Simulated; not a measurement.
Reaction (redistribution): `C[Se][SiH3]` + `[CH3][Ge]([F])([F])[Cl]` → `C[Se][Ge]([CH3])([F])[Cl]` + `F[SiH3]`

Program: an electronic-structure code. Geometries: PBE0-D4/def2-TZVP. ΔE: electronic, gas phase. CBS: MP2 limit from def2 TZ/QZ plus the TZ coupled-cluster correction, frozen cores. This one scheme is used for every species. Functionals use def2-TZVPP. B3LYP here is the variant with VWN-RPA as its local correlation; programs differ in this. For Ge, Se outer-core shells are correlated without core-valence functions, which leaves a few kJ/mol of doubt a bond. Scalar relativity is left out up to krypton. Each species was taken in one conformer, which may not be the lowest.

```tsv
level	ΔE (kcal/mol)
PBE-D4	-13.1
B3LYP-D4	-15.5
BHLYP-D4	-15.9
B3LYP	-14.1
CCSD(T)/def2-SVP	-10.4
CCSD/def2-TZVPP	-14.4
HF/CBS(def2)	-13.7
CCSD/CBS(def2)	-15.0
```

(1) What does CCSD(T)/CBS give? (An estimate is asked.)

Largest T1 diagnostic among the species: 0.011.

Results:

(1) The calculation gave: -15.0 kcal/mol. The listed levels differ from it by 1.9, -0.5, -0.9, 0.9, 4.6, 0.6, 1.3, 0.0 kcal/mol.

The D4 term adds −1.4 kcal/mol with B3LYP and −0.9 kcal/mol with PBE0; it sums over pairs of atoms, weighted by their polarisabilities, and B3LYP, whose exchange is more repulsive, gets the larger term. Leaving LDA and LC-ωPBE aside and taking each functional with its dispersion term where it has one, the values, not all of them listed here, spread over 3.2 kcal/mol, from BHLYP-D4 to B97M-V.

CCSD(T)/CBS has its own doubt, a few kJ/mol and more with outer-core shells, so smaller differences from it don't rank the levels.

Wall-clock times of runs on species here (5 to 12 atoms): PBE-D4/def2-TZVPP single point (4 runs), 0.65 to 14 s each on 2 to 4 threads, plus one NVIDIA H100 GPU for one of the runs; PBE0-D4/def2-TZVP vibrational analysis (3 runs), 7.5 s to 4 min each on 2 to 4 threads. The processor wasn't recorded. Some GPUs were shared with other jobs. The program was a development build.
